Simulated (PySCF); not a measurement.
Match the calculated data to a structure.

All candidates are C5H14Si.

| technique | computed result |
| --- | --- |
| 13C NMR | chemical shifts (computed TMS as zero) by class: 40.6 (1 C), 30.4 (1 C), 26.9 (1 C), 16.6 (1 C), 10.5 (1 C) ppm [GIAO PBE0/pcSseg-1] |
| UV, first state | lowest singlet excitation: 7.74 eV (160 nm, f = 0.025) [TDDFT PBE0/def2-SVPD] |
| NMR, other nuclei | isotropic shieldings of nuclei other than C and H, by class: 416 (1 Si) ppm [GIAO PBE0/pcSseg-1] |
| Triplet | lowest triplet excitation (Tamm–Dancoff): 7.39 eV [TDA PBE0/def2-SVPD] |
| Valence photoelectron | vertical ionisation energy: 10.11 eV [ΔSCF PBE0/def2-SVPD] |
| 1H NMR | chemical shifts (computed TMS as zero) by class: 3.86 (3 H), 1.20 (2 H), 1.16 (2 H), 1.12 (2 H), 1.01 (3 H), 0.62 (2 H) ppm [GIAO PBE0/pcSseg-1] |
| Dipole | 0.92 D [PBE0/def2-SVPD] |
| Rotational structure | rotational constants A, B, C: 12.892, 0.782, 0.762 GHz [PBE0-D3(BJ)/def2-SVP] |
| XPS | Si2p3/2 106.5, C1s 290.1, C1s 290.3, C1s 290.5, C1s 290.5, C1s 290.5, Si1s 1846.2 eV [ΔSCF SCAN, pcX-2 on the ionised atom, pcseg-1 elsewhere, spin-free X2C, 2p3/2 from a spin–orbit splitting computed afterwards within the 2p shell] |
| UV, strongest line | among the 10 lowest singlet transitions: S6 at 8.53 eV (145 nm, f = 0.134) [TDDFT PBE0/def2-SVPD] |

The electronic properties come from PySCF, for the isolated species, density fitting. Levels stand in brackets. One conformer (not necessarily the lowest) at the PBE0-D3(BJ)/def2-SVP geometry, without solvent, vibrations or thermal averaging. Each NMR value is the plain mean over a class of atoms that symmetry, rotation or inversion makes alike.

Problem. Which candidate is it?
A. `[H][Si]([H])(C)CCCC`
B. `CCCCC[SiH3]`
C. `CC[Si](C)(C)C`
D. `[H][Si]([H])(C)C(C)(C)C`

Solution. B. It is `CCCCC[SiH3]`. Numbering: `[CH3:1][CH2:2][CH2:3][CH2:4][CH2:5][SiH3:6]`. Its formula, C5H14Si, gives 0 degrees of unsaturation, so no ring and no π bond. 5 carbons fall into 5 classes; from least to most shielded: chain CH2 carbon [C3] (40.6 ppm), chain CH2 carbon [C4] (30.4 ppm), chain CH2 carbon [C2] (26.9 ppm), methyl carbon [C1] (16.6 ppm), sp3 carbon bound to silicon [C5] (10.5 ppm). Hydrogen classes from least to most shielded: 3 H on an SiH3 silicon, Si6 (3.86 ppm), 2 H on a chain CH2 carbon, C2 (1.20 ppm), 2 H on a chain CH2 carbon, C4 (1.16 ppm), 2 H on a chain CH2 carbon, C3 (1.12 ppm), 3 H on a methyl carbon, C1 (1.01 ppm), 2 H on an sp3 carbon bound to silicon, C5 (0.62 ppm). The other shieldings belong to: 416 ppm, SiH3 silicon [Si6]. The core levels belong to: Si2p3/2 106.5 eV, SiH3 silicon [Si6]; C1s 290.1 eV, sp3 carbon bound to silicon [C5]; C1s 290.3 eV, chain CH2 carbon [C3]; C1s 290.5 eV, chain CH2 carbon [C2]; C1s 290.5 eV, chain CH2 carbon [C4]; C1s 290.5 eV, methyl carbon [C1]; Si1s 1846.2 eV, SiH3 silicon [Si6]. The first electron is taken from the HOMO, whose largest Löwdin shares are 0.28 on the sp3 carbon bound to silicon, 0.19 on the SiH3 silicon and 0.12 on each of 2 atoms of one kind (chain CH2 carbon). The optimised geometry has point group Cs and is an asymmetric top.

The others, at the same levels:
- `[H][Si]([H])(C)C(C)(C)C` fails: it has 3 carbon classes against 5; its computed 13C shifts are 28.2 (3 C), 16.6 (1 C), -9.4 (1 C) ppm, core binding energies are Si2p3/2 106.0, C1s 290.0, C1s 290.1, C1s 290.3 (×3), Si1s 1845.8 eV and 1H shifts are 3.90 (2 H), 0.97 (9 H), 0.16 (3 H) ppm.
- `CC[Si](C)(C)C` fails: its computed core binding energies are Si2p3/2 105.6, C1s 289.7, C1s 289.8 (×3), C1s 290.4, Si1s 1845.4 eV, rotational constant A is 3.016 GHz (against 12.892 GHz) and smallest rotational constant is 1.842 GHz (against 0.762 GHz).
- `[H][Si]([H])(C)CCCC` fails: its computed 13C shifts are 28.5 (1 C), 27.7 (1 C), 13.5 (1 C), 11.4 (1 C), -6.5 (1 C) ppm, core binding energies are Si2p3/2 106.1, C1s 289.9, C1s 290.1, C1s 290.4, C1s 290.4, C1s 290.5, Si1s 1845.9 eV and 1H shifts are 4.02 (2 H), 1.33 (2 H), 1.26 (2 H), 0.95 (3 H), 0.48 (2 H), 0.18 (3 H) ppm.

Each candidate is one conformer, not necessarily the lowest. The conformers computed, where there is a choice (atom-mapped SMILES and torsion angles):
- `[CH3:1][CH2:2][CH2:3][CH2:4][CH2:5][SiH3:6]`: C1–C2–C3–C4 180°, C2–C3–C4–C5 180°, C3–C4–C5–Si6 180°

Cost: 10 timed runs behind this (inputs of 20 atoms) needed 24 s to 4.3 min of wall time each (median 73 s), on one thread of various AMD EPYC, Arm Neoverse and Intel Xeon processors. Among them: PBE0/pcSseg-1 NMR shielding (3 runs), 24 to 71 s each; PBE0-D3(BJ)/def2-SVP geometry optimisation (2 runs), 53 s to 3.3 min each; TDDFT PBE0/def2-SVPD, 4.3 min. This isn't a like-for-like benchmark. The hosts were shared with other jobs, which can slow a run.
